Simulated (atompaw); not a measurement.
# Scattering properties, PAW (atompaw) potential for tantalum

tantalum, PAW, made with atompaw 4.2.0.5 (PBE, scalar-relativistic). Core [Kr] 4d10 4f14 5s2, reference 5p6 5d3 6s2 6p0. Waves: 6s (bound): rc 2.60 bohr; 6s channel at 1.1 Ry: rc 2.60 bohr; 5p (bound): rc 2.25 bohr; 6p (bound, empty): rc 2.60 bohr; 5d (bound): rc 2.50 bohr; 5d channel at 0.85 Ry: rc 2.60 bohr. Local part: troulliermartins scheme with l = 3 at 0 Ry, radius 2.25 bohr. Core correction: smooth core density matched at 2.35 bohr. Augmentation charge: besselshape compensation charge, radius 1.95 bohr; PAW radius 2.60 bohr; waves and projectors: custom polynom vanderbiltortho.

The phase is arctan(r·u′/u) with u = r·R(r), unwrapped; energies in Ry, scanned from -5 to 5 Ry. A pole is an energy at which the radial function vanishes at the test radius. The pseudo phase is shifted by a multiple of π to meet the all-electron one at the reference energy, and phase errors are pseudo minus all-electron; the curves can meet again beyond the range given. Levels narrower than the energy grid can be missing from the lists of poles.

```
channel  radius (bohr)  reference energy (Ry)  poles, all-electron  poles, pseudo  unbroken range about the reference energy with phases within 0.05 rad  phase error 1 Ry above the reference energy (rad)
      s           2.61                  -0.40                 2.46           2.46                                                        the whole range                                             -0.000
      p           2.61                  -0.10          -2.78, 4.17    -2.78, 3.56                                                              below 3.7                                             -0.026
      d           2.61                  -0.26                 0.46     0.46, 4.50                                                              below 2.4                                             -0.000
```

Note: ghost state, extra bound levels that the all-electron valence spectrum of the same l lacks: s at -94.4 eV. A true bound ghost makes a file unfit for plane-wave use.

Phases in the s channel:

```json
{"E (Ry)": "-5.00", "all-electron": "1.406", "pseudo": "1.386"}
{"E (Ry)": "-4.52", "all-electron": "1.379", "pseudo": "1.372"}
{"E (Ry)": "-4.04", "all-electron": "1.359", "pseudo": "1.356"}
{"E (Ry)": "-3.56", "all-electron": "1.338", "pseudo": "1.336"}
{"E (Ry)": "-3.08", "all-electron": "1.312", "pseudo": "1.311"}
{"E (Ry)": "-2.60", "all-electron": "1.278", "pseudo": "1.277"}
{"E (Ry)": "-2.12", "all-electron": "1.228", "pseudo": "1.228"}
{"E (Ry)": "-1.64", "all-electron": "1.149", "pseudo": "1.149"}
{"E (Ry)": "-1.16", "all-electron": "1.005", "pseudo": "1.005"}
{"E (Ry)": "-0.68", "all-electron": "0.670", "pseudo": "0.670"}
{"E (Ry)": "-0.20", "all-electron": "-0.174", "pseudo": "-0.174"}
{"E (Ry)": "0.28", "all-electron": "-0.968", "pseudo": "-0.968"}
{"E (Ry)": "0.76", "all-electron": "-1.276", "pseudo": "-1.276"}
{"E (Ry)": "1.24", "all-electron": "-1.414", "pseudo": "-1.414"}
{"E (Ry)": "1.72", "all-electron": "-1.493", "pseudo": "-1.493"}
{"E (Ry)": "2.20", "all-electron": "-1.547", "pseudo": "-1.547"}
{"E (Ry)": "2.68", "all-electron": "-1.589", "pseudo": "-1.589"}
{"E (Ry)": "3.16", "all-electron": "-1.624", "pseudo": "-1.625"}
{"E (Ry)": "3.64", "all-electron": "-1.659", "pseudo": "-1.660"}
{"E (Ry)": "4.12", "all-electron": "-1.695", "pseudo": "-1.698"}
{"E (Ry)": "4.60", "all-electron": "-1.739", "pseudo": "-1.745"}
```

The atompaw run behind this took 15 s of wall time on one thread (processor not recorded).
